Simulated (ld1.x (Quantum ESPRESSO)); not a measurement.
**Logarithmic derivatives: aluminium (Al), PAW**

```
Element                 : aluminium
Generator               : ld1.x (Quantum ESPRESSO) 7.5
Type                    : PAW
Functional              : LDA (PZ)
Relativity              : scalar-relativistic
Frozen core             : [He]
Valence charge          : 11
Reference configuration : 2s2 2p6 3s2 3p0.75 (charge +0.25)
Partial waves           : 2s (bound): rcut 1.00, rcutus 1.25 bohr; 3s (bound): rcut 1.00, rcutus 1.25 bohr; 2p (bound): rcut 0.90, rcutus 0.95 bohr; 3p (bound): rcut 0.90, rcutus 0.95 bohr; 3d channel at -0.05 Ry: rcut 0.85, rcutus 1.15 bohr; 3d channel at 2.45 Ry: rcut 0.85, rcutus 1.15 bohr
Local potential         : all-electron potential smoothed inside 0.90 bohr (lloc = -1)
Core correction         : Bessel-smoothed model core, default radius (core density twice the valence density)
Augmentation charge     : BESSEL, radius 0.90 bohr
```

The phase is arctan(r·u′/u) with u = r·R(r), unwrapped; energies in Ry, scanned from -10 to 5 Ry. A pole is an energy at which the radial function vanishes at the test radius. The pseudo phase is shifted by a multiple of π to meet the all-electron one at the reference energy, and phase errors are pseudo minus all-electron; the curves can meet again beyond the range given. Levels narrower than the energy grid can be missing from the lists of poles.

For each channel, where are the poles, and over which energies does the pseudopotential scatter like the atom?

```tsv
channel	radius (bohr)	reference energy (Ry)	poles, all-electron	poles, pseudo	unbroken range about the reference energy with phases within 0.05 rad	phase error 1 Ry above the reference energy (rad)
s	1.35	-0.69	-7.56	-7.56	the whole range	-0.001
p	1.35	-0.31	-4.76	-4.76	the whole range	-0.000
d	1.35	-0.05	none	none	the whole range	+0.000
```

The ghost test of this file was not conclusive. Its overlap operator is not positive definite in a basis up to 400 Ry (lowest eigenvalue s -0.31), so the file is unfit for use: the generalised eigenproblem breaks down once the basis is large enough, and its test numbers describe a broken file.

Phases in the d channel:

```csv
E (Ry),all-electron,pseudo
-10.00,1.347,1.347
-9.52,1.341,1.342
-9.04,1.336,1.336
-8.56,1.330,1.330
-8.08,1.324,1.324
-7.60,1.317,1.317
-7.12,1.310,1.310
-6.64,1.302,1.302
-6.16,1.294,1.294
-5.68,1.284,1.284
-5.20,1.274,1.274
-4.72,1.263,1.263
-4.24,1.250,1.250
-3.76,1.236,1.236
-3.28,1.219,1.219
-2.80,1.200,1.200
-2.32,1.179,1.179
-1.84,1.154,1.154
-1.36,1.124,1.124
-0.88,1.087,1.087
-0.40,1.043,1.043
0.08,0.986,0.986
0.56,0.913,0.914
1.04,0.817,0.817
1.52,0.684,0.684
2.00,0.499,0.499
2.48,0.244,0.245
2.96,-0.077,-0.077
3.44,-0.416,-0.416
3.92,-0.706,-0.707
4.40,-0.924,-0.925
4.88,-1.081,-1.081
```

The run behind this took 1.6 s of wall time on one thread (processor not recorded).
